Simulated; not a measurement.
Reaction (formal exchange of groups at the Al–Cl bond): `C[O][Al]([NH2])[Cl]` + `FC([SiH3])(Cl)Br` → `C[O][Al]([NH2])[SiH3]` + `FC(Cl)(Cl)Br`

Calculated with an electronic-structure code (gas phase, PBE0-D4/def2-TZVP geometries, no zero-point term in ΔE). CCSD(T)/CBS is the MP2 limit (def2-TZVPP, def2-QZVPP) plus CCSD(T) − MP2 in def2-TZVPP, frozen cores. DFT in def2-TZVPP. For Br outer-core shells are correlated without core-valence functions, which leaves a few kJ/mol of doubt a bond. Scalar relativity is left out up to krypton. Each species was taken in one conformer, which may not be the lowest.

`C[O][Al]([NH2])[Cl]`:

```xyz
10

C    -1.549   -1.215    0.240
O    -0.261   -0.675    0.298
Al    0.484    0.717   -0.260
N     2.183    0.993    0.057
Cl   -0.614    2.136   -1.342
H    -1.527   -2.182   -0.272
H    -1.933   -1.377    1.252
H    -2.252   -0.563   -0.292
H     2.692    1.805   -0.248
H     2.778    0.362    0.567
```

`FC([SiH3])(Cl)Br`:

Z-matrix (Å, degrees):
```
C
Si 1 1.916
Cl 1 1.769 2 110.2
F 1 1.351 2 112.1 3 -120.6
Br 1 1.955 2 108.6 3 120.5
H 2 1.482 1 107.3 3 59.9
H 2 1.481 1 107.6 3 179.7
H 2 1.478 1 107.1 3 -60.0
```

`C[O][Al]([NH2])[SiH3]`:

Z-matrix (Å, degrees):
```
C
O 1 1.395
H 1 1.095 2 110.3
H 1 1.099 2 112.8 3 120.5
H 1 1.095 2 110.3 3 -119.0
Al 2 1.689 1 134.7 3 -120.7
Si 6 2.445 2 121.4 1 -0.0
N 6 1.762 2 116.9 1 180.0
H 7 1.492 6 111.6 2 59.6
H 7 1.491 6 112.0 2 179.9
H 7 1.492 6 111.6 2 -59.8
H 8 1.006 6 124.2 2 -180.0
H 8 1.007 6 125.2 2 0.0
```

`FC(Cl)(Cl)Br`:

Cartesian coordinates in Å:
```
F -0.974 -0.182 -1.005
C -0.039 -0.041 -0.067
Cl -0.118 -1.421 1.017
Cl 1.532 0.043 -0.848
Br -0.401 1.600 0.903
```

CCSD(T)/CBS gives +55.5 kcal/mol.

(1) Another level gave +51.1 kcal/mol. Which?
A. r2SCAN-D4/def2-TZVPP
B. PBE-D4/def2-TZVPP
C. B2PLYP/def2-TZVPP
D. PBE0/def2-TZVPP

Largest T1 diagnostic among the species: 0.013.

## Answers

(1) D. PBE0 51.1, PBE-D4 48.2, r2SCAN-D4 53.8, B2PLYP 55.4 kcal/mol.

From PBE to PBE0 (25 % exact exchange), in def2-TZVPP and without D4, ΔE moves by +3.1 kcal/mol. In def2-TZVPP, CCSD(T) changes the Hartree–Fock value by −6.3 kcal/mol (the triples alone add −1.1 kcal/mol) and MP2 changes it by −4.1 kcal/mol.

CCSD(T)/CBS has its own doubt, a few kJ/mol and more with outer-core shells, so smaller differences from it don't rank the levels.

Wall times of runs on species here (5 to 13 atoms): PBE-D4/def2-TZVPP single point (4 runs), 0.7 to 3.3 s each; PBE0-D4/def2-TZVPP single point (4 runs), 0.9 to 4.2 s each; r2SCAN-D4/def2-TZVPP single point (4 runs), 1.3 to 6.5 s each; PBE0-D4/def2-TZVP relaxation (4 runs), 6.5 s to 2 min each; PBE0-D4/def2-TZVP vibrational analysis (2 runs), 30 s to 2.2 min each; CCSD(T)/def2-TZVPP single point (4 runs), 24 s to 4.2 min each. They ran on 4 threads of Arm Neoverse V1 (where recorded). Some hosts were shared, and the program was a development build.
